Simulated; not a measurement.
Values are calculated unless marked as measured or tabulated.
Task: Spin polarisation of the 5f7 shell in neutral americium. Start: [Rn] 5f(up 3.5, down 3.5) 7s2; electrons of 5f are moved from spin down to spin up, other shells keep equal spins. Level of theory: non-relativistic Kohn-Sham, PBE, spin-polarised, spherical densities, point nucleus (a radial shooting solver on a logarithmic mesh with Libxc functionals). Estimate the energy gained and the exchange splitting at a moment of 7 Bohr magnetons.

Result: At moment 7 the spin-polarisation energy is -7.188 eV and the 5f exchange splitting 4.118 eV, that is 0.588 eV per Bohr magneton; E = -I m^2/4 would give I = 0.587 eV.

Cost: of two timed runs behind this, the shorter took 0.28 s of wall time and the longer 0.3 s, on one thread (processor not recorded).
